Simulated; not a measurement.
Reactions of `CC1=C(Cl)[SiH2]1`.

Program: an electronic-structure code. Geometries: PBE0-D4/def2-TZVP. ΔE: electronic, gas phase. CCSD(T)/CBS is the MP2 limit (def2-TZVPP, def2-QZVPP) plus CCSD(T) − MP2 in def2-TZVPP, frozen cores. This one scheme is used for every species, atoms too. For atomizations the MP2-based limit and the directly extrapolated one differ by several kJ/mol either way, and by 10 to 25 for some Ge, Se and Sn compounds, so smaller differences from it don't rank the levels. Open shells (•) are unrestricted, without spin–orbit coupling. Spin–orbit coupling would lower the free atoms: a little for C, Cl, Si. One conformer a species, not always the lowest.

Problem. Order these by ΔE at CCSD(T)/CBS, lowest first. (Best estimate.)
A. `CC1=C(Cl)[SiH2]1` → `ClC1=C[SiH2]1` + `[CH2]` (triplet)
B. `CC1=C(Cl)[SiH2]1` + H–F → `FC1=C(Cl)[SiH2]1` + CH₄
C. `CC1=C(Cl)[SiH2]1` → 3 C• + Cl• + 5 H• + Si•
D. `CC1=C(Cl)[SiH2]1` + `NCN` → `CNCN` + `ClC1=C[SiH2]1`
E. `CC1=C(Cl)[SiH2]1` + `[SiH3]CS` → `CSC[SiH3]` + `ClC1=C[SiH2]1`
F. `CC1=C(Cl)[SiH2]1` + H₂ → `CC1=C[SiH2]1` + HCl
G. `CC1=C(Cl)[SiH2]1` + H–F → `CC1=C(F)[SiH2]1` + HCl

Solution. F (-0.72 eV), E (+0.24 eV), G (+0.42 eV), D (+0.51 eV), B (+0.74 eV), A (+4.73 eV), C (+38.78 eV).

Largest T1 diagnostic: 0.013, for `FC1=C(Cl)[SiH2]1`.

Wall times of runs on species here (2 to 12 atoms): CCSD(T)/def2-QZVPP single point (5 runs), 0.15 to 5.5 s each on 2 threads; PBE0-D4/def2-TZVP vibrational analysis (13 runs), 0.15 s to 2.9 min each on 2 to 4 threads. They ran on various AMD EPYC, Arm Neoverse and Intel Xeon processors (where recorded). Some hosts were shared with other jobs. The program was a development build.
